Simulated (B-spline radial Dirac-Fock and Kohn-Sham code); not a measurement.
Mt⁹⁶⁺: scattering cross sections and density moments

System: meitnerium as Mt⁹⁶⁺, configuration [Ne] 3s2 3p1 (predicted ground configuration).

The run's input, task.json:

```json
{"items": [{
  "Z": 109,
  "q": 96,
  "cfg": [[1, 0, 2], [2, 0, 2], [2, 1, 6], [3, 0, 2], [3, 1, 1]],
  "A": 277,
  "rrms": 6.0196,
  "do": ["scatter"],
  "s": [0.0, 0.05, 0.1, 0.15, 0.2, 0.25, 0.3, 0.35, 0.4, 0.45, 0.5, 0.6, 0.7, 0.8, 0.9, 1.0, 1.1, 1.2, 1.4, 1.6, 1.8, 2.0, 2.5, 3.0, 3.5, 4.0, 5.0, 6.0],
  "pz": [0, 0.1, 0.2, 0.3, 0.4, 0.5, 0.6, 0.8, 1.0, 1.2, 1.4, 1.6, 1.8, 2.0, 2.5, 3.0, 4.0, 5.0, 7.0, 10.0, 15.0, 20.0, 30.0, 40.0, 60.0, 100.0],
  "hv_scatter": [5000, 10000, 30000, 50000, 100000, 200000, 500000, 1000000]
}]}
```

Launch: `python xray_run.py task.json out`

The computed values come from a radial atomic solver: configuration-average Dirac-Fock orbitals.

* Sum of ⟨r⟩: 0.6723 bohr
* Sum of ⟨r²⟩: 0.05737 bohr²
* Sum of ⟨1/r⟩: 696.07 per bohr
* Langevin diamagnetic susceptibility: -0.0454 × 10⁻⁶ cm³/mol
* Lamb shielding (α²/3)Σ⟨1/r⟩: 12360 ppm

Coherent scattering is the Thomson cross section weighted by f₀², without anomalous dispersion; incoherent scattering is Klein-Nishina weighted by S. The Lamb formula is the non-relativistic shielding expression. Electron correlation is left out. A dash stands where the photon energy is too low for the impulse approximation behind that column.

```csv
hν (keV),coherent (b),incoherent (b),incoherent per electron (b)
5,111.8,–,–
10,110.1,–,–
30,94.74,–,–
50,75.15,–,–
100,42.18,2.546,0.196
200,17.38,3.241,0.249
500,4.166,3.103,0.239
1000,1.237,2.516,0.194
```

Incoherent scattering overtakes coherent scattering between 500 and 1000 keV.
